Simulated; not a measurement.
`CB(Cl)Cl` + CH₃NH₂ → `CNB(Cl)Cl` + CH₄  (ligand exchange at a B–C bond)

Computed with an electronic-structure code on PBE0-D4/def2-TZVP structures; ΔE is electronic, products minus reactants. CCSD(T)/CBS is the MP2 limit (def2-TZVPP, def2-QZVPP) plus CCSD(T) − MP2 in def2-TZVPP, frozen cores. This one scheme is used for every species. DFT in def2-TZVPP. Each species was taken in one conformer, which may not be the lowest.

`CB(Cl)Cl`:

```xyz
7

C    -0.413   -0.466    0.432
B     0.400    0.483   -0.489
Cl    0.113    2.210   -0.490
Cl    1.671   -0.129   -1.526
H     0.118   -0.535    1.390
H    -1.410   -0.083    0.650
H    -0.479   -1.479    0.033
```

CH₃NH₂:

Z-matrix (Å, degrees):
```
C
N 1 1.453
H 1 1.092 2 109.4
H 1 1.100 2 115.4 3 -121.6
H 1 1.092 2 109.4 3 116.8
H 2 1.012 1 110.6 3 62.6
H 2 1.012 1 110.6 3 -179.3
```

`CNB(Cl)Cl`:

Cartesian coordinates in Å:
```
C -0.264 1.115 0.387
N 0.512 -0.057 0.055
B 0.070 -1.258 -0.470
Cl -1.631 -1.547 -0.833
Cl 1.238 -2.544 -0.790
H 0.052 1.978 -0.206
H -1.316 0.924 0.180
H -0.162 1.366 1.446
H 1.501 0.024 0.231
```

CH₄:

Z-matrix (Å, degrees):
```
C
H 1 1.090
H 1 1.090 2 109.5
H 1 1.090 2 109.5 3 -120.0
H 1 1.090 2 109.5 3 120.0
```

| level | ΔE (kJ/mol) | difference from CCSD(T)/CBS |
| --- | --- | --- |
| B97M-V | -127.9 | 1.4 |
| CAM-B3LYP-D4 | -134.6 | -5.3 |
| ωB97X-V | -128.2 | 1.1 |
| PBE-QIDH | -129.9 | -0.6 |
| r2SCAN | -129.9 | -0.6 |
| PBE0 | -126.5 | 2.8 |
| RPA@PBE/def2-TZVPP | -126.6 | 2.7 |
| CCSD/def2-SVP | -140.6 | -11.3 |
| HF/def2-TZVPP | -126.8 | 2.5 |
| MP2/def2-QZVPP | -132.9 | -3.6 |
| CCSD(T)/CBS | -129.3 | 0 |

Largest T1 diagnostic among the species: 0.011.

The D4 term adds −4.2 kJ/mol with B3LYP and −2.4 kJ/mol with PBE0; it sums over pairs of atoms, weighted by their polarisabilities, and B3LYP, whose exchange is more repulsive, gets the larger term. At CCSD(T), def2-SVP lies −12.3 kJ/mol from the extrapolated value and def2-TZVPP −0.4 kJ/mol.

B3LYP here is the variant with VWN-RPA as its local correlation; programs differ in this.

CCSD(T)/CBS has its own doubt, a few kJ/mol and more with outer-core shells, so smaller differences from it don't rank the levels.

Wall times of runs on species here (5 to 9 atoms): CCSD(T)/def2-SVP single point (4 runs), 0.2 to 3 s each on 2 to 4 threads; CAM-B3LYP-D4/def2-TZVPP single point (4 runs), 0.35 to 2.6 s each on 2 to 4 threads; wB97X-V/def2-TZVPP single point (4 runs), 0.75 to 6 s each on 2 to 4 threads; CCSD(T)/def2-QZVPP single point, 4.8 s on 2 threads; PBE0-D4/def2-TZVP relaxation (4 runs), 0.85 to 51 s each on 2 to 4 threads; PBE0-D4/def2-TZVP vibrational analysis (4 runs), 1.7 to 92 s each on 2 to 4 threads. They ran on Arm Neoverse V1 or Arm Neoverse V2 (where recorded). Some hosts were shared, so the times are rough. The program was a development build.
